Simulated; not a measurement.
Reactions of `O[SiH](Cl)Br`.

Gas-phase electronic energies from the program, PBE0-D4/def2-TZVP geometries. CCSD(T)/CBS adds triple-zeta CCSD(T) − MP2 to the extrapolated MP2 energy (def2 sets, frozen cores). This one scheme is used for every species, atoms too. DFT in def2-TZVPP. Open shells (•) are unrestricted, without spin–orbit coupling. Spin–orbit coupling would lower the free atoms: a little for Cl, O, Si; clearly for Br. Bonds to Br, Ge are less sure, by a few kJ/mol each and by 10 to 20 or more in all where they break to atoms, as the def2 sets lack core-valence functions. Scalar relativity is left out up to krypton. One conformer a species, not always the lowest. Close contacts that the SMILES don't draw, and that count in the energies: Br···B 2.50 Å in `B[SiH](Cl)Br`.

| reaction | CCSD(T)/CBS(def2) (kcal/mol) |
| --- | --- |
| `O[SiH](Cl)Br` + `[OH][AlH2]` → `O[SiH](Br)[O][AlH2]` + HCl | -8.9 |
| `O[SiH](Cl)Br` + `O[SiH](O)N[SiH](O)Cl` → `O[Si@@H](Cl)N[Si@@H](O)Cl` + `O[SiH](O)Br` | ? |
| `O[SiH](Cl)Br` + `N[SiH](O)Cl` → `O[Si@@H](Cl)N[Si@@H](O)Cl` + HBr | ? |
| `O[SiH](Cl)Br` → `Cl[Si]Br` + H₂O | 59.8 |
| `O[SiH](Cl)Br` + `[NH2][GeH2][OH]` → `[OH][GeH2][NH][SiH](O)Cl` + HBr | 0.2 |
| `O[SiH](Cl)Br` + NH₃ → `N[SiH](Cl)Br` + H₂O | 9.9 |
| `O[SiH](Cl)Br` + BH₃ → `B[SiH](Cl)Br` + H₂O | 29.1 |
| `O[SiH](Cl)Br` → Br• + Cl• + 2 H• + O• + Si• | 489.2 |
| `O[SiH](Cl)Br` → HCl + `O[Si]Br` | ? |
| `O[SiH](Cl)Br` + H₂ → `Cl[SiH2]Br` + H₂O | 21.0 |

(1) Fill in the missing values. (Estimate.)

Largest T1 diagnostic: 0.012, for `[OH][AlH2]`.

Results:

(1) The program gave: `O[SiH](Cl)Br` + `O[SiH](O)N[SiH](O)Cl` → `O[Si@@H](Cl)N[Si@@H](O)Cl` + `O[SiH](O)Br`: -0.4 kcal/mol; `O[SiH](Cl)Br` + `N[SiH](O)Cl` → `O[Si@@H](Cl)N[Si@@H](O)Cl` + HBr: +4.6 kcal/mol; `O[SiH](Cl)Br` → HCl + `O[Si]Br`: +56.2 kcal/mol.

Wall-clock times of runs on species here (2 to 13 atoms): PBE0-D4/def2-TZVPP single point (20 runs), 0.05 to 9.6 s each on 2 to 4 threads, plus one NVIDIA H100 GPU for 3 of the runs; PBE0-D4/def2-TZVP vibrational analysis (16 runs), 0.15 s to 2.8 min each on 2 to 4 threads. They ran on various AMD EPYC and Arm Neoverse processors (where recorded). Some hosts and some GPUs were shared, and the program was a development build.
